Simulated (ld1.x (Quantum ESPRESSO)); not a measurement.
neon: excitation energies, all-electron against ultrasoft

- Element: neon (Ne)
- Generator: ld1.x (Quantum ESPRESSO) 7.5
- Type: ultrasoft
- Functional: LDA (PZ)
- Relativity: non-relativistic
- Frozen core: [He]
- Valence charge: 8
- Reference configuration: 2s2 2p6
- Partial waves: 2s (bound): rcut 0.55, rcutus 0.75 bohr; 2s channel at -0.45 Ry: rcut 0.55, rcutus 0.75 bohr; 2p (bound): rcut 0.90, rcutus 1.10 bohr; 2p channel at -0.4 Ry: rcut 0.90, rcutus 1.10 bohr; 3d channel at 0.1 Ry: rcut 0.85, rcutus 1.15 bohr; 3d channel at 2.45 Ry: rcut 0.85, rcutus 1.15 bohr
- Local potential: all-electron potential smoothed inside 0.75 bohr (lloc = -1)
- Core correction: Bessel-smoothed model core inside 0.35 bohr
- Augmentation charge: PSQ, radius 0.45 bohr

Energies are relative to the spin-unpolarised reference configuration 2s2 2p6; without spin polarisation the order of configurations can differ from experiment. Spin-polarised rows fill each open shell by Hund’s rule, majority spin first.

Its overlap operator is not positive definite in a basis up to 400 Ry (lowest eigenvalue d -0.23), so the file is unfit for use: the generalised eigenproblem breaks down once the basis is large enough, and its test numbers describe a broken file.

```tsv
valence configuration	charge	ΔE all-electron (eV)	error AE − PS (meV)
2s2 2p5	+1	22.668	-0.4
2s2 2p4	+2	66.083	-3.7
2s2 2p3	+3	133.614	-14
2s2 2p2	+4	228.299	-37
2s1 2p6	+1	45.428	+13
2s2 2p5.5	+0.5	8.969	-0.1
2s2 2p5 (spin-polarised)	+1	22.195	+1.5
2s2 2p4 (spin-polarised)	+2	63.831	+5.8
```

Levels in the configuration 2s2 2p5.5:

```tsv
level	all-electron (eV)	pseudo (eV)
2s	-45.122	-45.123
2p	-22.505	-22.506
```

The ghost test of this file was not conclusive.

Time and hardware: the run behind this took 0.81 s of wall time on one thread (processor not recorded).
